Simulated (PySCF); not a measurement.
Si(vinyl)2(NMeEt)2, C₁₀H₂₂N₂Si.
Bonds: Si1–C2, Si1–C7, Si1–N12, Si1–N24, C2–C3, C7–C8, N12–C13, N12–C14, C14–C15, N24–C25, N24–C26, C26–C27. Hydrogens: H4 on C2; H5, H6 on C3; H9 on C7; H10, H11 on C8; H16, H17, H18 on C13; H19, H20 on C14; H21, H22, H23 on C15; H28, H29, H30 on C25; H31, H32 on C26; H33, H34, H35 on C27.

Computed with PBE0-D3(BJ)/def2-SVP geometry optimisation, gas phase in PySCF.

(1) Give the optimised bond lengths and angles.

## Answers

(1) 
```json
{"bond": "Si1–C2, Si1–C7", "length (Å)": "1.875"}
{"bond": "Si1–N12, Si1–N24", "length (Å)": "1.739"}
{"bond": "C2–C3, C7–C8", "length (Å)": "1.339"}
{"bond": "C2–H4, C7–H9", "length (Å)": "1.099"}
{"bond": "C3–H5, C8–H10", "length (Å)": "1.097"}
{"bond": "C3–H6", "length (Å)": "1.096"}
{"bond": "C8–H11", "length (Å)": "1.097"}
{"bond": "N12–C13, N24–C25", "length (Å)": "1.441"}
{"bond": "N12–C14, N24–C26", "length (Å)": "1.446"}
{"bond": "C13–H16", "length (Å)": "1.109"}
{"bond": "C13–H17 and 4 like bonds", "length (Å)": "1.104"}
{"bond": "C14–C15, C26–C27", "length (Å)": "1.524"}
{"bond": "C14–H19 and 3 like bonds", "length (Å)": "1.105"}
{"bond": "C15–H21 and 5 like bonds", "length (Å)": "1.101"}
```

Bonds in one row agree within 0.01 Å and their mean is given. A selection of angles:
```json
{"angle": "C2–Si1–C7", "degrees": "108.9"}
{"angle": "C2–Si1–N12", "degrees": "112.7"}
{"angle": "C2–Si1–N24", "degrees": "108.2"}
{"angle": "C7–Si1–N24", "degrees": "112.1"}
{"angle": "N12–Si1–N24", "degrees": "108.1"}
{"angle": "Si1–C2–C3", "degrees": "121.2"}
{"angle": "Si1–C7–C8", "degrees": "124.1"}
{"angle": "Si1–N12–C13", "degrees": "121.3"}
{"angle": "Si1–N12–C14", "degrees": "123.0"}
{"angle": "C13–N12–C14", "degrees": "115.4"}
{"angle": "N12–C14–C15", "degrees": "114.1"}
{"angle": "Si1–N24–C25", "degrees": "119.5"}
{"angle": "Si1–N24–C26", "degrees": "124.9"}
```

Torsions: C7–Si1–C2–C3 117° (anticlinal); C2–Si1–C7–C8 -8° (synperiplanar); C2–Si1–N12–C13 -80° (synclinal); C2–Si1–N24–C25 176° (antiperiplanar); Si1–N12–C14–C15 112° (anticlinal); Si1–N24–C26–C27 102° (anticlinal). The mirror-image conformer, all signs reversed, is as good.

N12 (nitrogen bonded to 2 C and Si) is planar (angles 123.0°, 121.3° and 115.4°, sum 359.7°, 0.05 Å off the plane of its three neighbours). The 4 C–C bonds span 1.339 Å (C7–C8) to 1.524 Å (C26–C27), a spread of 0.185 Å. Of the pairs four or more bonds apart, C2···H32 is among the closest relative to their van der Waals radii: 2.62 Å, 91 % of the sum of Bondi's values. Si1 (silicon bonded to 2 C and 2 N) is tetrahedral (angles from 107.0° to 112.7°).

Point group: C1 (no symmetry element, even within 0.4 Å). Whether it is a minimum is left open (no frequencies). One conformer, not necessarily the lowest (C7–Si1–C2–C3 117°, C2–Si1–C7–C8 -8°, C2–Si1–N12–C13 -80°, C2–Si1–N24–C25 176°, Si1–C2–C3–H 1° and -178°).

The PBE0-D3(BJ)/def2-SVP geometry optimisation behind this (35 atoms in its input) took 6.2 min of wall time on 2 threads of Intel Xeon 6975P-C, with a peak memory of 2.6 GiB. The host was shared with other jobs, which can slow a run.
